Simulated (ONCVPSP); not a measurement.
How hard is this samarium ONCV potential?

Sm, optimised norm-conserving Vanderbilt (ONCV), made with ONCVPSP 4.0.1 (PBEsol, scalar-relativistic). Core [Kr] 4d10 4f5, reference 5s2 5p6 5d1 6s1 (charge +1). Waves: 5s+6s: rc 2.10 bohr, ncon 4, nbas 7, qcut 6.8 1/bohr, 2 projectors; 5p: rc 1.65 bohr, ncon 3, nbas 6, qcut 5.1 1/bohr, 3 projectors, debl 0.4 Ha; 5d: rc 3.45 bohr, ncon 4, nbas 8, qcut 4.3 1/bohr, 2 projectors, debl 2.2 Ha. Local part: polynomial inside 1.60 bohr (lpopt 5, dvloc0 0 Ha). Core correction: none.

In the p channel the program set the typed energies aside and used -1.184, 0.250, 0.650 Ha.

Problem. For each optimised wave give the share of its norm inside rc, the residual kinetic energy above qcut (Ha) and the cutoffs (Ha) for errors of 10, 1, 0.1 and 0.01 mHa per electron.

Solution.

```csv
wave,norm inside rc,residual KE,10 mHa,1 mHa,0.1 mHa,0.01 mHa
5s,0.928,1.6e-07,10.7,14.1,16.9,19.1
6s,0.066,8.9e-08,8.7,13.0,16.3,18.9
5p,0.576,1.5e-03,8.2,15.0,43.3,87.9
p projector 2,0.115,1.1e-03,5.5,13.2,27.0,60.8
p projector 3,0.060,8.6e-04,4.9,12.8,25.0,57.1
5d,0.810,9.6e-07,4.7,6.2,7.3,8.6
d projector 2,0.221,1.4e-04,6.5,8.3,9.9,21.4
```

The occupied waves need 15 Ha and 43 Ha for 1 and 0.1 mHa. Note: no bound ghost flagged; GHOST(+) flagged for s at 125.7 eV.

The ONCVPSP run behind this took 4.5 s on one thread (processor not recorded).
